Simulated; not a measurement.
Molecule: OsO$_{3}$, charge 0, multiplicity 1. SMILES: [O]=[Os](=[O])=[O]
Geometry from a B3LYP-D3(BJ)/def2-TZVP optimisation:
```
Os
O 1 1.6957
O 1 1.6957 2 120.00
O 1 1.6957 2 120.00 3 -180.00
```

Wanted: vertical electron affinity (to the doublet state of charge -1; a negative value means that the extra electron is unbound and the number depends on the basis; each state is the SCF solution reached for its spin; the molecule has degenerate orbitals, so one determinant may break the symmetry; the UHF <S^2> is 1.04 for the doublet (pure: 0.75); for the singlet the Hartree-Fock reference is unstable and T1 is 0.031), in eV. Cores are frozen in the correlated levels unless marked. Open shells are spin-unrestricted. No spin-orbit coupling. The frozen core is the preceding noble-gas configuration, with the filled d and f shells of earlier blocks. Past Kr the def2 sets carry scalar-relativistic core potentials. Anions need diffuse functions: def2-D sets add few. 

| level | program | vertical electron affinity (eV) |
|---|---|---|
| SVWN5/def2-TZVPD | unnamed code | 2.10 |
| PBE/def2-TZVPD | unnamed code | (withheld) |
| PBE0/def2-TZVPD | unnamed code | 2.29 |
| BHLYP/def2-TZVPD | unnamed code | (withheld) |
| CAM-B3LYP/def2-TZVPD | unnamed code | 2.47 |
| wB97M-V/def2-TZVPD | unnamed code | (withheld) |
| wB97X-V/def2-TZVPD | unnamed code | 2.35 |
| wB97X/def2-TZVPD | unnamed code | 2.38 |
| SCS-MP2/def2-SVPD | unnamed code | 0.68 |

Task: What belongs in the gaps?

Result: 
- PBE/def2-TZVPD, vertical electron affinity (eV): 1.91
- BHLYP/def2-TZVPD, vertical electron affinity (eV): 2.62
- wB97M-V/def2-TZVPD, vertical electron affinity (eV): 2.33
